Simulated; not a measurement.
Reaction (atomization): `FC[S][GaH2]` → C• + F• + Ga• + 4 H• + S•

Program: an electronic-structure code. Geometries: PBE0-D4/def2-TZVP. ΔE: electronic, gas phase. CBS: MP2 limit from def2 TZ/QZ plus the TZ coupled-cluster correction, frozen cores. This one scheme is used for every species, atoms too. For atomizations the MP2-based limit and the directly extrapolated one differ by several kJ/mol either way, and by 10 to 25 for some Ge, Se and Sn compounds, so smaller differences from it don't rank the levels. Functionals use def2-TZVPP. Open shells (•) are unrestricted, without spin–orbit coupling. Spin–orbit coupling would lower the free atoms: a little for C, F, S; clearly for Ga. Bonds to Ga are less sure, by a few kJ/mol each and by 10 to 20 or more in all where they break to atoms, as the def2 sets lack core-valence functions. Scalar relativity is left out up to krypton. Each species was taken in one conformer, which may not be the lowest.

What is ΔE at CCSD(T)/CBS? (An estimate is asked.)

Computed: +592.2 kcal/mol.

What do these levels give: r2SCAN0-D4, CAM-B3LYP-D4, BLYP, MP2/def2-SVP, SCS-MP2/def2-QZVPP, CCSD/CBS(def2)? (Estimate.)

Computed: r2SCAN0-D4 583.8, CAM-B3LYP-D4 590.4, BLYP 576.3, MP2/def2-SVP 561.2, SCS-MP2/def2-QZVPP 591.9, CCSD/CBS(def2) 582.2 kcal/mol.

Largest T1 diagnostic among the species: 0.013.

From r2SCAN to r2SCAN0 (25 % exact exchange), in def2-TZVPP and without D4, ΔE moves by −11.4 kcal/mol: exact exchange takes away binding that semilocal exchange gives to molecules. Leaving LDA and LC-ωPBE aside and taking each functional with its dispersion term where it has one, the values, not all of them listed here, spread over 33.1 kcal/mol, from BHLYP-D4 to PBE-D4. LDA lies +89.0 kcal/mol from PBE without D4, its usual overbinding. The D4 term adds +6.6 kcal/mol with B3LYP and +3.4 kcal/mol with PBE0; it sums over pairs of atoms, weighted by their polarisabilities, and B3LYP, whose exchange is more repulsive, gets the larger term.

B3LYP here is the variant with VWN-RPA as its local correlation; programs differ in this.

Wall-clock times of runs on species here (8 atoms): PBE-D4/def2-TZVPP single point, 1.6 s; BHLYP-D4/def2-TZVPP single point, 1.9 s; CAM-B3LYP-D4/def2-TZVPP single point, 2.1 s; r2SCAN0-D4/def2-TZVPP single point, 3.2 s; PBE0-D4/def2-TZVP relaxation, 54 s; PBE0-D4/def2-TZVP vibrational analysis, 73 s. They ran on 4 threads of Arm Neoverse V2. The hosts were shared, so the times are rough. The program was a development build.
